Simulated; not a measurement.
The numbers below are computed, except where a source is named.
All-electron atom: Sm XIV in [Ar] 3d10 4s2 4p5 4d10 4f2 5s2 (not the ground configuration).

Code: a radial shooting solver on a logarithmic mesh with Libxc functionals. Model: scalar-relativistic Kohn-Sham, BLYP, spin-polarised, spherical densities, finite nucleus; open shells are filled with parallel spins first (spin-orbit coupling, left out, can overturn this in heavy ions); Fermi nuclear charge, rms radius 5.0819 fm.

Energy parts (hartree):
total: -10368.9356
kinetic: 11086.8668
electron-nucleus: -24759.7144
Hartree: 3530.2064
exchange-correlation: -226.2944

Orbitals (lengths in bohr, moments of r in powers of bohr; <r^-3> diverges for s and p1/2):
orbital,occ.,eigenvalue (hartree),<1/r>,<r^-3>
1s up,1,-1725.450,68.81,-
1s down,1,-1725.431,68.81,-
2s up,1,-290.2682,15.93,-
2s down,1,-290.2566,15.93,-
2p up,3,-260.0495,14.95,10170
2p down,3,-260.0319,14.95,10170
3s up,1,-71.34555,5.831,-
3s down,1,-71.29013,5.834,-
3p up,3,-61.89427,5.498,2105
3p down,3,-61.83698,5.501,2107
3d up,5,-49.08635,5.217,285.8
3d down,5,-49.03821,5.220,286.1
4s up,1,-21.68265,2.503,-
4s down,1,-21.53218,2.501,-
4p up,3,-18.49818,2.322,494.8
4p down,2,-18.35162,2.319,493.3
4d up,5,-14.01332,2.087,58.70
4d down,5,-13.87436,2.082,58.43
4f up,2,-9.05744,1.751,10.20
4f down,0,-8.92806,1.745,10.14
5s up,1,-9.15565,1.184,-
5s down,1,-9.09771,1.178,-

The highest occupied level is 4f up at -246.47 eV. The electron density at the nucleus is 5.575e+05 e/bohr^3 (large components only). Summed over all electrons, <r^2> = 12.72 bohr^2, which gives a Langevin (diamagnetic) susceptibility term of -10.1 x 10^-6 cm^3/mol. The spin density at the nucleus is 0.033 e/bohr^3 (1s -3.372, 2s 0.447, 3s -4.725, 4s 2.781, 5s 4.902). Spin moment in Bohr magnetons: 3.

Time and hardware: the calculation behind this took 0.29 s on one thread (processor not recorded).
